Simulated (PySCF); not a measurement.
Debugging a PySCF script (H3Pm)

```python
from pyscf import gto, scf, mp

mol = gto.M(
    atom='Pm 0 0 -0.0113; H 1.9375 0.0036 0.5398; H -0.9714 1.6759 0.5414; H -0.9652 -1.6794 0.5415',
    basis='cc-pvdz-dk',
    charge=0,
    spin=4,
    verbose=4,
)
mf = scf.UHF(mol)
mf = mf.sfx2c1e()
mf = mf.density_fit(auxbasis='cc-pvdz-jkfit')
mf.level_shift = 0.3
mf = mf.newton()
mf.kernel()
mp.MP2(mf, frozen=18).kernel()
mf.dip_moment()
print('orbital energies (hartree):', [e[max(0, n-3):n+3].round(4) for e, n in zip(mf.mo_energy, mol.nelec)])
```

```bash
$ OMP_NUM_THREADS=1 python input.py
```

The log, shortened:

```
[earlier lines left out]
ah_level_shift = 0
ah_conv_tol = 1e-12
ah_lindep = 1e-14
ah_start_cycle = 1
ah_max_cycle = 40
ah_grad_trust_region = 2.5
kf_interval = 4
kf_trust_region = 5
canonicalization = True
Set conv_tol_grad to 3.16228e-05
******** <class 'pyscf.df.df.DF'> ********
auxbasis = cc-pvdz-jkfit

Some elements are not found in the specified auxiliary basis set cc-pvdz-jkfit.
To proceed, you can generate even-tempered Gaussian (ETB) functions for the missing elements.
Three routines are available for this system:
1. PySCF's built-in basis generation function
    mf.with_df.auxbasis = pyscf.df.make_auxbasis(mol)
2. ORCA recommended AutoAux ETB
    mf.with_df.auxbasis = pyscf.df.autoaux(mol)
3. Gaussian package recommended ETB
    mf.with_df.auxbasis = pyscf.df.autoabs(mol)

pyscf.lib.exceptions.BasisNotFoundError: Basis set not found for Pm

During handling of the above exception, another exception occurred:

KeyError: 'Basis set cc-pvdz-jkfit does not exist'

During handling of the above exception, another exception occurred:

pyscf.lib.exceptions.BasisNotFoundError: Basis set not found for Pm in cc-pvdz-jkfit
```

Which setting is at fault, why, and what does a mended input give?

The density fitting (cc-pvdz-jkfit): this auxiliary basis does not cover every element. With this edit
```diff
- mf = mf.density_fit(auxbasis='cc-pvdz-jkfit')
```
the run finishes: E(SCF) = -10017.958787 Eh, 9 cycles, E(MP2) − E(SCF) = -0.73936 Eh, ⟨S²⟩ = 6.009, μ(SCF) = 4.63 D.

No search for the lowest solution was made, and open d or f shells often end in a higher one.
